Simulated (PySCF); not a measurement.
3,3,3-trifluoroprop-1-yne (C3HF3), SMILES C#CC(F)(F)F. Atoms are numbered in the order given.

```xyz
7

C      0.0000     0.0000    -2.3375
C      0.0000     0.0000    -1.1304
C      0.0000     0.0000     0.3391
F      1.0829     0.6252     0.8217
F      0.0000    -1.2504     0.8217
F     -1.0829     0.6252     0.8217
H      0.0000     0.0000    -3.4126
```
Charge 0, spin multiplicity 1.

The structure is a stationary point at B3LYP-D3(BJ)/def2-SVP.

Method: PBE/def2-TZVP (PySCF).

Atomic charges (e):

```csv
atom,meta-Löwdin,IAO
C1,-0.13,-0.15
C2,…,-0.08
C3,0.74,0.78
F4,…,-0.25
F5,…,-0.25
F6,…,-0.25
H7,…,0.22
```

Q: Fill in the missing entries. (The exact figures need the calculation; the answer reports its results.)

A: 
- C2, meta-Löwdin: -0.08
- F4, meta-Löwdin: -0.24
- F5, meta-Löwdin: -0.24
- F6, meta-Löwdin: -0.24
- H7, meta-Löwdin: 0.19

Computed Mayer and Wiberg (Löwdin basis) orders of the bonds:
| bond | Mayer | Wiberg |
|---|---|---|
| C1–C2 | 2.68 | 2.95 |
| C2–C3 | 1.15 | 1.19 |
| C3–F4 | 1.21 | 1.78 |
| C3–F5 | 1.21 | 1.78 |
| C3–F6 | 1.21 | 1.78 |
| C1–H7 | 0.99 | 0.91 |
